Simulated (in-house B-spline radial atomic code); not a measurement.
Inner levels of einsteinium as electrons are removed. A shift is the extra binding of the orbital against the neutral atom ([Rn] 5f11 7s2). Computed with a radial B-spline atomic code at the basis-set limit: non-relativistic Hartree-Fock, average of the configuration, point nuclei.

This level leaves out relativity, spin-orbit splitting included, which matters for heavy ions.

```json
{"ion": "Es27+", "configuration": "[Xe] 4f14 5d4", "shift of 3p (eV)": "723.07", "shift of 2s (eV)": "731.3", "shift of 3s (eV)": "722.21", "radius of 3p (bohr)": "0.14911", "radius of 2s (bohr)": "0.063688", "radius of 3s (bohr)": "0.15739", "Σ<r²> (bohr²)": "9.6907", "change of density at nucleus (bohr⁻³)": "124.28"}
{"ion": "Es28+", "configuration": "[Xe] 4f14 5d3", "shift of 3p (eV)": "?", "shift of 2s (eV)": "?", "shift of 3s (eV)": "?", "radius of 3p (bohr)": "?", "radius of 2s (bohr)": "?", "radius of 3s (bohr)": "?", "Σ<r²> (bohr²)": "?", "change of density at nucleus (bohr⁻³)": "?"}
{"ion": "Es29+", "configuration": "[Xe] 4f14 5d2", "shift of 3p (eV)": "810.07", "shift of 2s (eV)": "821.71", "shift of 3s (eV)": "808.89", "radius of 3p (bohr)": "0.14906", "radius of 2s (bohr)": "0.063684", "radius of 3s (bohr)": "0.15734", "Σ<r²> (bohr²)": "8.556", "change of density at nucleus (bohr⁻³)": "193.91"}
{"ion": "Es30+", "configuration": "[Xe] 4f14 5d1", "shift of 3p (eV)": "854.53", "shift of 2s (eV)": "867.99", "shift of 3s (eV)": "853.19", "radius of 3p (bohr)": "0.14903", "radius of 2s (bohr)": "0.063683", "radius of 3s (bohr)": "0.15732", "Σ<r²> (bohr²)": "8.0121", "change of density at nucleus (bohr⁻³)": "230.11"}
{"ion": "Es31+", "configuration": "[Xe] 4f14", "shift of 3p (eV)": "899.62", "shift of 2s (eV)": "914.99", "shift of 3s (eV)": "898.11", "radius of 3p (bohr)": "0.14901", "radius of 2s (bohr)": "0.063681", "radius of 3s (bohr)": "0.1573", "Σ<r²> (bohr²)": "7.483", "change of density at nucleus (bohr⁻³)": "267.25"}
{"ion": "Es32+", "configuration": "[Kr] 4d10 4f14 5s2 5p5", "shift of 3p (eV)": "945.95", "shift of 2s (eV)": "963.42", "shift of 3s (eV)": "944.4", "radius of 3p (bohr)": "0.14899", "radius of 2s (bohr)": "0.063678", "radius of 3s (bohr)": "0.15727", "Σ<r²> (bohr²)": "6.9979", "change of density at nucleus (bohr⁻³)": "308.34"}
{"ion": "Es33+", "configuration": "[Kr] 4d10 4f14 5s2 5p4", "shift of 3p (eV)": "?", "shift of 2s (eV)": "?", "shift of 3s (eV)": "?", "radius of 3p (bohr)": "?", "radius of 2s (bohr)": "?", "radius of 3s (bohr)": "?", "Σ<r²> (bohr²)": "?", "change of density at nucleus (bohr⁻³)": "?"}
{"ion": "Es34+", "configuration": "[Kr] 4d10 4f14 5s2 5p3", "shift of 3p (eV)": "?", "shift of 2s (eV)": "?", "shift of 3s (eV)": "?", "radius of 3p (bohr)": "?", "radius of 2s (bohr)": "?", "radius of 3s (bohr)": "?", "Σ<r²> (bohr²)": "?", "change of density at nucleus (bohr⁻³)": "?"}
{"ion": "Es35+", "configuration": "[Kr] 4d10 4f14 5s2 5p2", "shift of 3p (eV)": "1088.05", "shift of 2s (eV)": "1112.23", "shift of 3s (eV)": "1086.36", "radius of 3p (bohr)": "0.14894", "radius of 2s (bohr)": "0.063671", "radius of 3s (bohr)": "0.15721", "Σ<r²> (bohr²)": "5.6043", "change of density at nucleus (bohr⁻³)": "436.55"}
{"ion": "Es36+", "configuration": "[Kr] 4d10 4f14 5s2 5p1", "shift of 3p (eV)": "1136.43", "shift of 2s (eV)": "1163", "shift of 3s (eV)": "1134.69", "radius of 3p (bohr)": "0.14892", "radius of 2s (bohr)": "0.063668", "radius of 3s (bohr)": "0.15718", "Σ<r²> (bohr²)": "5.1592", "change of density at nucleus (bohr⁻³)": "480.91"}
{"ion": "Es37+", "configuration": "[Kr] 4d10 4f14 5s2", "shift of 3p (eV)": "1185.33", "shift of 2s (eV)": "1214.35", "shift of 3s (eV)": "1183.53", "radius of 3p (bohr)": "0.1489", "radius of 2s (bohr)": "0.063665", "radius of 3s (bohr)": "0.15716", "Σ<r²> (bohr²)": "4.7233", "change of density at nucleus (bohr⁻³)": "526.08"}
{"ion": "Es38+", "configuration": "[Kr] 4d10 4f14 5s1", "shift of 3p (eV)": "1235.03", "shift of 2s (eV)": "1265.84", "shift of 3s (eV)": "1232.57", "radius of 3p (bohr)": "0.14888", "radius of 2s (bohr)": "0.063664", "radius of 3s (bohr)": "0.15715", "Σ<r²> (bohr²)": "4.3069", "change of density at nucleus (bohr⁻³)": "-245.52"}
{"ion": "Es39+", "configuration": "[Kr] 4d10 4f14", "shift of 3p (eV)": "1285.21", "shift of 2s (eV)": "1317.88", "shift of 3s (eV)": "1282.08", "radius of 3p (bohr)": "0.14886", "radius of 2s (bohr)": "0.063664", "radius of 3s (bohr)": "0.15715", "Σ<r²> (bohr²)": "3.8985", "change of density at nucleus (bohr⁻³)": "-1039.21"}
```

Task: Fill in the row of Es28+.

Result: shift of 3p (eV): 766.25; shift of 2s (eV): 776.15; shift of 3s (eV): 765.23; radius of 3p (bohr): 0.14908; radius of 2s (bohr): 0.063686; radius of 3s (bohr): 0.15737; Σ<r²> (bohr²): 9.1153; change of density at nucleus (bohr⁻³): 158.63.

Task: Fill in the row of Es33+.

Result: shift of 3p (eV): 992.8; shift of 2s (eV): 1012.43; shift of 3s (eV): 991.21; radius of 3p (bohr): 0.14898; radius of 2s (bohr): 0.063676; radius of 3s (bohr): 0.15725; Σ<r²> (bohr²): 6.5233; change of density at nucleus (bohr⁻³): 350.25.

Task: Fill in the row of Es34+.

Result: shift of 3p (eV): 1040.17; shift of 2s (eV): 1062.04; shift of 3s (eV): 1038.53; radius of 3p (bohr): 0.14896; radius of 2s (bohr): 0.063673; radius of 3s (bohr): 0.15723; Σ<r²> (bohr²): 6.0589; change of density at nucleus (bohr⁻³): 393.

Run times: 14 timed runs behind this needed 0.06 to 0.18 s of wall time each (median 0.11 s), on one thread (processor not recorded).
